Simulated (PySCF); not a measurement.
## A basis-limit estimate, worked out

An elementary step of CH6BClO, singlet (BH₂Cl ([BH2][Cl]) + CH₄O ([CH3][OH]) → CH₅BO ([BH2][O][CH3]) + HCl; bonds formed: Cl2–H5; dative contacts that become bonds: B1–O6; bonds broken: B1–Cl2, H5–O6). “Start” is the structure reached by relaxing down from the saddle towards the reactants; PBE0-D4/def2-TZVP structures. The saddle:

| atom | x (Å) | y (Å) | z (Å) |
| --- | --- | --- | --- |
| B1 | -0.8251 | -0.4114 | -0.8288 |
| Cl2 | -0.1805 | 1.5919 | -1.7291 |
| H3 | -0.0514 | -1.2105 | -1.2601 |
| H4 | -1.9795 | -0.3894 | -1.1097 |
| H5 | -0.3174 | 1.2259 | -0.2904 |
| O6 | -0.5028 | 0.1943 | 0.4607 |
| C7 | 0.7344 | -0.1801 | 1.0691 |
| H8 | 1.5691 | 0.0051 | 0.3883 |
| H9 | 0.7015 | -1.2389 | 1.3250 |
| H10 | 0.8518 | 0.4132 | 1.9749 |

PySCF 2.14 with density fitting (its default auxiliary sets; JK sets also for MP2 and CCSD(T)); basis: def2-TZVPP and def2-QZVPP; cores frozen in the correlated methods.

Energies in eV:

| quantity | saddle | start |
| --- | --- | --- |
| Hartree–Fock, triple zeta (X = 3) | -16339.25510 | -16340.43328 |
| Hartree–Fock, quadruple zeta (X = 4) | -16339.78671 | -16340.96725 |
| MP2 correlation, X = 3 | -20.34345 | -20.06178 |
| MP2 correlation, X = 4 | -21.91156 | -21.63018 |
| CCSD(T) correlation, X = 3 | -22.39782 | -22.14779 |

Question: Work out the barrier at the basis limit: extrapolate Hartree–Fock as E(X) = E∞ + A exp(−7.88 √X) and the MP2 correlation as E(X) = E∞ + B X^−2.97 (the exponents that Neese and Valeev fitted for def2-TZVPP and QZVPP), then add CCSD(T) − MP2 in triple zeta.

Answer: Each step is linear, so take the differences first (saddle − start): Hartree–Fock 1.17818 (X = 3) and 1.18054 (X = 4); MP2 correlation -0.28167 and -0.28138; CCSD(T) correlation -0.25003.
Two points give E∞ = E(4) + w [E(4) − E(3)], with w = 1/(exp(7.88 (2 − √3)) − 1) = 0.1377 for Hartree–Fock and w = 1/((4/3)^2.97 − 1) = 0.7407 for the correlation.
Hartree–Fock: 1.18054 + 0.1377 × 0.00236 = 1.1809 eV.
MP2 correlation: -0.28138 + 0.7407 × 0.00029 = -0.2812 eV.
CCSD(T) − MP2: -0.25003 − (-0.28167) = 0.0316 eV.
Sum: 1.1809 + (-0.2812) + 0.0316 = 0.9313 eV, or 21.48 kcal/mol. Plain CCSD(T) in triple zeta gives 0.9282 eV, so the larger basis shifts the result by 0.0031 eV.

The T1 diagnostic stays at or below 0.013.

The step is the kind of ligand exchange by which a precursor binds to a hydroxyl group, or is hydrolysed, in atomic layer deposition of oxides.

Labels in which every atom is bracketed show which atoms are joined, not bond orders.

For scale, one of the runs: CCSD(T)/def2-TZVPP, 219 basis functions, launched by `OMP_NUM_THREADS=4 python run.py`. Hardware: 4 CPU threads of an Arm Neoverse V1, shared host. Wall time 10 min; peak host memory 3.5 GiB.
